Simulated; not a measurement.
Reactions of C2H7AlClN (`C[N](C)[AlH][Cl]`).

Isolated molecules relaxed with PBE0-D4/def2-TZVP; ΔE leaves out vibrations. CCSD(T)/CBS is the MP2 limit (def2-TZVPP, def2-QZVPP) plus CCSD(T) − MP2 in def2-TZVPP, frozen cores. This one scheme is used for every species. DFT in def2-TZVPP. For Se outer-core shells are correlated without core-valence functions, which leaves a few kJ/mol of doubt a bond. Scalar relativity is left out up to krypton. Each species was taken in one conformer, which may not be the lowest. Close contacts that the SMILES don't draw, and that count in the energies: H···Al 1.99 Å in `B[NH][AlH][Cl]`.

```
                                                                           reaction  r2SCAN-D4 (kJ/mol)  PBE-D4 (kJ/mol)  CCSD(T)/CBS(def2) (kJ/mol)
                           `C[N](C)[AlH][Cl]` + `BNB` → `B[NH][AlH][Cl]` + `BN(C)C`                 -44              -45                         -39
                `C[N](C)[AlH][Cl]` + `B[SiH](C)C` → `C[SiH](C)[AlH][Cl]` + `BN(C)C`                 -92             -105                         -91
                              `C[N](C)[AlH][Cl]` + `OBS` → `SB[O][AlH][Cl]` + `CNC`                 -47              -39                         -48
`C[N](C)[AlH][Cl]` + `C[SiH2][NH][AlH2]` → `C[SiH2][N](C)[AlH2]` + `C[NH][AlH][Cl]`                  19               17                          18
                               `C[N](C)[AlH][Cl]` + CH₃SH → `C[S][AlH][Cl]` + `CNC`                 -15              -18                         -13
               `C[N](C)[AlH][Cl]` + `N[SiH](N)O` → `CN[SiH](N)O` + `C[NH][AlH][Cl]`                  14               13                          14
                     `C[N](C)[AlH][Cl]` + `C=C(O)S` → `C=C(S)OC` + `C[NH][AlH][Cl]`                  11               15                          13
          `C[N](C)[AlH][Cl]` + `FC(F)(F)[SeH]` → `C[Se]C(F)(F)F` + `C[NH][AlH][Cl]`                 -35              -33                         -37
                `C[N](C)[AlH][Cl]` + `B[SiH]1CO1` → `[Cl][AlH][SiH]1CO1` + `BN(C)C`                 -84              -93                         -87
```

Largest T1 diagnostic: 0.018, for `B[SiH]1CO1`.

Wall-clock times of runs on species here (6 to 15 atoms): PBE-D4/def2-TZVPP single point (22 runs), 0.4 to 6.5 s each on 2 to 4 threads; PBE0-D4/def2-TZVPP single point (22 runs), 0.35 to 8.5 s each on 2 to 4 threads; CCSD(T)/def2-QZVPP single point, 14 s on 4 threads; MP2/def2-QZVPP single point (21 runs), 4.2 to 55 s each on 2 to 4 threads; CCSD(T)/def2-TZVPP single point (22 runs), 1.4 s to 16 min each on 2 to 4 threads; PBE0-D4/def2-TZVP vibrational analysis (16 runs), 7.5 s to 5 min each on 2 to 4 threads. They ran on various Arm Neoverse and Intel Xeon processors (where recorded). Some hosts were shared with other jobs. The program was a development build.
